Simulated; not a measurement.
Cartesian coordinates in Å:
```
C 1.9863 -0.7060 -0.2413
O 0.8020 -0.1527 -0.7911
Sn -0.6673 0.3675 0.3388
N -2.2847 0.8436 -0.7067
F -0.1990 1.8712 1.4067
F -0.8696 -1.0386 1.6189
H 2.5542 0.0388 0.3259
H 2.6012 -1.0455 -1.0775
H 1.7804 -1.5626 0.4084
H -2.7355 0.0442 -1.1337
H -2.9681 1.3401 -0.1483
```

The species carries charge 0 and has multiplicity 1. Sn: def2 effective core potential.

List the B3LYP/def2-TZVPP orbital energies in eV. (Estimate.)

Computed: Occupied: -670.85, -670.77, -520.98, -390.32, -278.29, -140.07, -94.98, -94.96, -94.90, -31.85, -31.58, -29.74, -29.22, -29.18, -29.11, -28.38, -26.95, -23.69, -18.67, -14.87, -14.10, -12.76, -12.56, -12.48, -11.84, -11.68, -11.07, -10.88, -10.77, -10.75, -8.80, -8.48, -8.24. Lowest empty: -2.23, 0.20, 0.48, 0.72, 1.40, 2.05, 2.67, 2.78.

B3LYP here is the variant with VWN-RPA as its local correlation; programs differ in this.
